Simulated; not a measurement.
All-electron atom: Md XXX in [Xe] 4f14 5d4. Method: Dirac Kohn-Sham, relativistic LDA (MacDonald-Vosko exchange, VWN5 correlation), spin-unpolarised, spherical densities, finite nucleus; open shells fill j = l - 1/2 first; Fermi nuclear charge, rms radius 5.89 fm (estimated from 0.836 A^(1/3) + 0.57 fm); computed with a radial shooting solver on a logarithmic mesh with Libxc functionals.

Radial electron density D(r) = 4 pi r^2 rho(r):

```
   r/bohr * D(r) (the largest magnitude, 199, reaches the edge; | marks zero)
 0.001624 |                 *
 0.002114 |                      *
 0.002753 |                             *
 0.003585 |                                   *
 0.004668 |                                        *
 0.006078 |                                            *
 0.007914 |                                             *
  0.01031 |                                           *
  0.01342 |                                       *
  0.01747 |                                       *
  0.02275 |                                            *
  0.02963 |                                                   *
  0.03858 |                                                      *
  0.05023 |                                                *
  0.06541 |                                            *
  0.08517 |                                                  *
   0.1109 |                                                     *
   0.1433 |                                          *
   0.1865 |                                  *
   0.2429 |                                       *
   0.3163 |                                *
   0.4118 |                 *
   0.5363 |          *
   0.6983 |     *
   0.9093 | *
    1.184 *
    1.542 *
```

D(r) has 4 maxima, at r = 0.00736, 0.0368, 0.104, 0.251 bohr, and minima at 0.0159, 0.0649, 0.182 bohr, inside which lie 2.13, 10.81, 30.25 electrons.

Run time: the run behind this took 0.14 s of wall time on one thread (processor not recorded).
